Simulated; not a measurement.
Problem. Calculated with a radial shooting solver on a logarithmic mesh with Libxc functionals: scalar-relativistic Kohn-Sham, LB94 model potential, spin-polarised, spherical densities, finite nucleus; open shells are filled with parallel spins first (spin-orbit coupling, left out, can overturn this in heavy ions); Fermi nuclear charge, rms radius of each element as measured or else 0.836 A^(1/3) + 0.57 fm. Response by self-consistent Sternheimer equations with the Hartree and adiabatic LDA kernel, the relativistic mass of each level held fixed and spin-orbit coupling left out. For heavy and open-shell atoms this level of theory can miss by tens of per cent. Rank Xe, F, Cu, Nd, Be+, Fr, Hg3+ (NIST ground configurations) by static dipole polarisability, largest first.

Solution. Fr 190.0, Nd 149.9, Cu 29.20, Xe 27.03, Be+ 22.41, Hg3+ 5.568, F 3.543 bohr^3.

Timing: 7 timed runs behind this needed 0.15 to 2.3 s of wall time each (median 1.5 s), on one thread (processor not recorded).
